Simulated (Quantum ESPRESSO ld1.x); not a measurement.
Problem. The mean radii <r> (bohr) of the occupied orbitals of an atom or ion are listed with their occupations. All-electron calculation, scalar-relativistic Kohn-Sham, LDA (Slater exchange, Perdew-Zunger correlation), spin-polarised, spherical densities, point nucleus. Program: ld1.x of Quantum ESPRESSO 7.5.

orbital  occ.      <r>
1s up       1  0.01409
1s down     1  0.01409
2s up       1  0.05921
2s down     1  0.05921
2p up       3  0.05488
2p down     3  0.05488
3s up       1   0.1528
3s down     1   0.1528
3p up       3   0.1566
3p down     3   0.1566
3d up       5   0.1422
3d down     5   0.1422
4s up       1   0.3318
4s down     1   0.3318
4p up       3   0.3566
4p down     3   0.3566
4d up       5   0.3707
4d down     5   0.3707
4f up       7   0.3698
4f down     7   0.3698
5s up       1   0.6947
5s down     1   0.6946
5p up       3   0.7804
5p down     3   0.7801
5d up       5   0.9131
5d down     5   0.9116
6s up       1    1.423
6s down     1    1.420
6p up       1    1.624

Name the element and its charge. Open shells, if any, are filled with parallel spins first.

Solution. Z = 90, thorium, charge +9: Th9+ in [Hg] 6p1. The 1s radius gives Z: for a bare nucleus <r> = (2 gamma + 1)/(2Z) with gamma = sqrt(1 - (Z/c)^2), 0.01393 bohr for Z = 90, and screening makes it slightly larger (0.01409 here). The occupations add up to 81, and the charge is Z minus that.

The run behind this took 0.98 s on one thread (processor not recorded).
